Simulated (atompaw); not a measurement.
## How hard is this Np PAW (atompaw) potential?

```
Element                 : Np
Generator               : atompaw 4.2.0.5
Type                    : PAW
Functional              : PBE
Relativity              : scalar-relativistic
Frozen core             : [Xe] 4f14
Valence charge          : 25
Reference configuration : 5d10 5f4 6s2 6p6 6d1.5 7s1.5 7p0
Partial waves           : 6s (bound); 7s (bound); 6p (bound); 7p (bound, empty); 5d (bound); 6d (bound); 5f (bound); 5f channel at 1.85 Ry
Local potential         : bessel scheme, radius 2.35 bohr
Core correction         : smooth core density matched at 1.45 bohr
Augmentation charge     : besselshape compensation charge, radius 2.65 bohr; PAW radius 2.65 bohr; waves and projectors: bloechl
```

The pseudo-atom Hamiltonian at the reference potential is diagonalised in spherical Bessel functions j_l(qr) that vanish at 20 bohr, with q² up to the cutoff. All-electron valence levels (Ry): 6s -3.6385, 7s -0.3041, 6p -1.7333, 7p -0.0791, 5d -7.6607, 6d -0.1489, 5f -0.2829.

How do the lowest levels (Ry) of each channel move with the cutoff, and are there ghosts?

```csv
cutoff (Ry),s #1,s #2,p #1,p #2,d #1,d #2,d #3,f #1,Σ f·Δε (mRy)
8,-3.5973,-0.3028,-1.6766,-0.0742,-6.8230,0.0153,0.0962,0.0908,10542.7
15,-3.6373,-0.3041,-1.7322,-0.0790,-7.3978,0.0019,0.0828,-0.1868,3248.0
25,-3.6385,-0.3041,-1.7333,-0.0790,-7.6096,-0.0596,0.0584,-0.2705,694.7
40,-3.6385,-0.3041,-1.7333,-0.0790,-7.6588,-0.1437,0.0481,-0.2824,28.9
55,-3.6385,-0.3041,-1.7333,-0.0790,-7.6606,-0.1487,0.0477,-0.2828,1.1
80,-3.6385,-0.3041,-1.7333,-0.0790,-7.6607,-0.1489,0.0477,-0.2828,0.0
400,-3.6385,-0.3041,-1.7333,-0.0790,-7.6607,-0.1489,0.0477,-0.2828,0.0
```

Result: no extra level below or beside the all-electron valence levels (s, p, d, f tested); 10 mRy is reached at 50 Ry and 1 mRy at 60 Ry.

Time and hardware: the atompaw run behind this took 13 s (wall time) on one thread (processor not recorded).
